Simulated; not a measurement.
Program: an electronic-structure code. Geometries: PBE0-D4/def2-TZVP. ΔE: electronic, gas phase. CCSD(T)/CBS adds triple-zeta CCSD(T) − MP2 to the extrapolated MP2 energy (def2 sets, frozen cores). Functionals use def2-TZVPP. Scalar relativity is left out up to krypton. One conformer a species, not always the lowest.

Consider the redistribution: `[AlH2][SiH2][ZnH]` + `CB(C)C[SiH3]` → `C[B](C)[ZnH]` + `[AlH2][SiH2]C[SiH3]`.

CCSD(T)/CBS gives +84.6 kJ/mol.

Task: Another level gave +85.2 kJ/mol. Which?
A. HF/def2-TZVPP
B. PBE-D4/def2-TZVPP
C. PBE0-D4/def2-TZVPP
D. B2PLYP/def2-TZVPP

Result: C. PBE0-D4 85.2, B2PLYP 89.4, HF/def2-TZVPP 107.1, PBE-D4 81.1 kJ/mol.

Largest T1 diagnostic among the species: 0.015.

In def2-TZVPP, CCSD(T) changes the Hartree–Fock value by −21.4 kJ/mol (the triples alone add −3.1 kJ/mol) and MP2 changes it by −22.7 kJ/mol. The D4 term adds −5.0 kJ/mol with B3LYP and −2.2 kJ/mol with PBE0; it sums over pairs of atoms, weighted by their polarisabilities, and B3LYP, whose exchange is more repulsive, gets the larger term. From PBE to PBE0 (25 % exact exchange), in def2-TZVPP and without D4, ΔE moves by +3.6 kJ/mol.

B3LYP here is the variant with VWN-RPA as its local correlation; programs differ in this.

CCSD(T)/CBS has its own doubt, a few kJ/mol, so smaller differences from it don't rank the levels.

Wall-clock times of runs on species here (8 to 16 atoms): PBE-D4/def2-TZVPP single point (4 runs), 2.5 to 3.7 s each; CCSD(T)/def2-TZVPP single point (2 runs), 2.3 to 19 min each. They ran on 4 threads of various AMD EPYC and Arm Neoverse processors. The hosts were shared with other jobs. The program was a development build.
